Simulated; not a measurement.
Input:

Input:
```yaml
crystal:
  periodic: [false, false, false]
  atoms:
    - {symbol: In, position_ang: [-0.02967168, -0.00358786, 0.01269558]}
    - {symbol: H, position_ang: [1.17788858, -0.42135877, 1.27724158]}
    - {symbol: H, position_ang: [0.15846299, 1.70811810, -0.50352042]}
    - {symbol: H, position_ang: [0.11756071, -1.11095433, -1.39580469]}
basis:
  gaussian:
    orbitals: def2-TZVPD
hamiltonian:
  xc: {name: wB97X}
total_charge: -1
magnetization: {spin_polarized: true, initial_magnetization: 1}
```

Task: Predict the final energy.

Result: -191.94448 Eh (wB97X/def2-TZVPD). The basis has 83 functions.
